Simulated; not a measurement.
Program: an electronic-structure code.

Input file:

```yaml
crystal:
  periodic: [false, false, false]
  atoms:
    - { symbol: Si, position_ang: [-0.24655, 0.39878, -0.095367] }
    - { symbol: F, position_ang: [-0.005155, 0.60845, 1.485948] }
    - { symbol: F, position_ang: [1.230455, 0.40446, -0.743757] }
    - { symbol: H, position_ang: [-1.047061, 1.501829, -0.639776] }
    - { symbol: O, position_ang: [-1.000845, -1.016945, -0.384241] }
    - { symbol: H, position_ang: [-0.578829, -1.82327, -0.064115] }
    - { symbol: P, position_ang: [1.745514, -2.87487, 1.338705] }
    - { symbol: H, position_ang: [0.567424, -3.479244, 0.793605] }
    - { symbol: H, position_ang: [1.985377, -2.073904, 0.18144] }
    - { symbol: H, position_ang: [1.02107, -1.841786, 2.007456] }
basis:
  gaussian: { orbitals: def2-SVP }
hamiltonian:
  xc: pbe0
  dispersion: d4
neb:
  order_check: false
  images: 1
  f_tol: 0.05
  max_iterations: 8
  climbing: true
  final_atoms:
    - { symbol: Si, position_ang: [0.25435903, -0.37040887, -0.33043729] }
    - { symbol: F, position_ang: [-0.35840287, -0.43532117, 2.75112938] }
    - { symbol: F, position_ang: [1.01016944, -0.24748929, -1.76606863] }
    - { symbol: H, position_ang: [0.15358731, 0.99022391, 0.23408463] }
    - { symbol: O, position_ang: [-1.27909163, -0.92817182, -0.53934734] }
    - { symbol: H, position_ang: [-1.40050587, -1.83609991, -0.83140113] }
    - { symbol: P, position_ang: [1.54972194, -1.74659823, 0.92546339] }
    - { symbol: H, position_ang: [0.72271347, -2.89196986, 0.73523246] }
    - { symbol: H, position_ang: [2.47791389, -2.06801613, -0.10617441] }
    - { symbol: H, position_ang: [0.54093531, -0.66264862, 2.80741693] }
  initial_path:
    images:
      - { positions_ang: [[-0.24655, 0.39878, -0.095367], [-0.005155, 0.60845, 1.485948], [1.230455, 0.40446, -0.743757], [-1.047061, 1.501829, -0.639776], [-1.000845, -1.016945, -0.384241], [-0.578829, -1.82327, -0.064115], [1.745514, -2.87487, 1.338705], [0.567424, -3.479244, 0.793605], [1.985377, -2.073904, 0.18144], [1.02107, -1.841786, 2.007456]] }
      - { positions_ang: [[-0.00848088, -0.00203609, 0.00278202], [0.02998714, 0.00670727, 1.94238089], [1.48012441, -0.00329196, -0.55634529], [-0.70669083, 1.1866417, -0.4750293], [-0.80956132, -1.37603956, -0.53465211], [-1.24836534, -1.8384968, 0.24859507], [1.30282777, -1.96311522, 0.76777679], [0.50531328, -3.13393928, 0.66994714], [2.45722082, -2.10819907, -0.04622796], [0.66902495, -0.96473099, 1.86067075]] }
      - { positions_ang: [[0.25435903, -0.37040887, -0.33043729], [-0.35840287, -0.43532117, 2.75112938], [1.01016944, -0.24748929, -1.76606863], [0.15358731, 0.99022391, 0.23408463], [-1.27909163, -0.92817182, -0.53934734], [-1.40050587, -1.83609991, -0.83140113], [1.54972194, -1.74659823, 0.92546339], [0.72271347, -2.89196986, 0.73523246], [2.47791389, -2.06801613, -0.10617441], [0.54093531, -0.66264862, 2.80741693]] }
  n_images: 5
```

Run as:

```bash
$ dft run input.yaml --threads 2 --pin off --max-ram 3072MiB --backend cpu --events-out ev --progress --plain --runs-dir out
```

Question: Does this input run?

Answer: The input was rejected before any iteration.

```
Error: YAML parse error: error: line 41 column 3: unknown field `n_images`, expected one of images, spring, climbing, order_check, relax_end_points, f_tol, exx_force_gate, max_iterations, max_displacement, density_extrapolation, optimiser, initial_path, freeze_fraction, magnetization_jump, magnetization_bend, levels_near_fermi, parallel_images, constraints, final_atoms
  --> <input>:41:3
   |
39 |       - { positions_ang: [[-0.00848088, -0.00203609, 0.00278202], […
40 |       - { positions_ang: [[0.25435903, -0.37040887, -0.33043729], […
41 |   n_images: 5
   |   ^ unknown field `n_images`, expected one of images, spring, climbing, order_check, relax_end_points, f_tol, exx_force_gate, max_iterations, max_displacement, density_extrapolation, optimiser, initial_path, freeze_fraction, magnetization_jump, magnetization_bend, levels_near_fermi, parallel_images, constraints, final_atoms
```

Timing: the PBE0-D4/def2-SVP path search behind this (10 atoms in its input) lasted 0.03 s of wall time on 2 threads of Intel Xeon 6975P-C (Granite Rapids). The host was shared, so the time is rough. The program was a development build.
